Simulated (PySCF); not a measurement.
NO₂ (SMILES [O]N=O), doublet, geometry from GFN2-xTB.

PySCF was given this input:
```python
from pyscf import gto, scf, dft

mol = gto.Mole()
mol.atom = '''
    O     1.09987865   -0.14484153    0.00060239
    N     0.00419222    0.29484101    0.01046273
    O    -1.10354684   -0.11314435   -0.00975728
'''
mol.basis = 'def2-tzvp'
mol.spin = 1
mol.verbose = 4
mol.build()

mf = dft.UKS(mol)
mf.xc = 'm06'
mf = mf.density_fit(auxbasis='def2-universal-jkfit')
mf.kernel()
```

### Question
What HOMO energy does PySCF with DF-M06/def2-TZVP give?

### Answer
-7.56 eV

### Question
Estimate the total energy that DF-M06/def2-TZVP returns for this input.

### Answer
-205.0641 Eh

These values belong to the state on which the SCF converged, which isn't shown to be the lowest.
